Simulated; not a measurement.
Reactions of `CCB(CC)CC`.

Calculated with an electronic-structure code (gas phase, PBE0-D4/def2-TZVP geometries, no zero-point term in ΔE). CBS: MP2 limit from def2 TZ/QZ plus the TZ coupled-cluster correction, frozen cores. This one scheme is used for every species, atoms too. No spin–orbit coupling; open shells (•) take unrestricted orbitals. Spin–orbit coupling would lower the free atoms: a little for B, C. def2 core potentials past Kr. Bonds to I, Sb are less sure, by a few kJ/mol each and by 10 to 20 or more in all where they break to atoms, as the def2 sets lack core-valence functions. Each species was taken in one conformer, which may not be the lowest.

**Question.** Order these by ΔE at CCSD(T)/CBS, lowest first. (An estimate is asked.)
A. `CCB(CC)CC` → B• + 6 C• + 15 H•
B. `CCB(CC)CC` + `[OH][AlH][I]` → `CC[O][AlH][I]` + `CCBCC`
C. `CCB(CC)CC` → `CCBCC` + `C=C`
D. `CCB(CC)CC` + `[SiH3][SbH2]` → `CC[SiH2][SbH2]` + `CCBCC`
E. `CCB(CC)CC` + `CCC=O` → `CCCCC=O` + `CCBCC`
F. `CCB(CC)CC` + H₂ → `CCBCC` + `CC`
G. `CCB(CC)CC` + `NCN` → `CCNCN` + `CCBCC`

**Answer.** F (-21.0 kJ/mol), D (+5.4 kJ/mol), E (+36.5 kJ/mol), G (+63.6 kJ/mol), B (+82.3 kJ/mol), C (+144.4 kJ/mol), A (+8684.0 kJ/mol).

Largest T1 diagnostic: 0.014, for B•.

Wall times of runs on species here: PBE0-D4/def2-TZVP vibrational analysis (8 runs), 0.15 s to 6.5 min each. They ran on 2 to 4 threads of various AMD EPYC, Arm Neoverse and Intel Xeon processors (where recorded). Some shared hosts; development build.
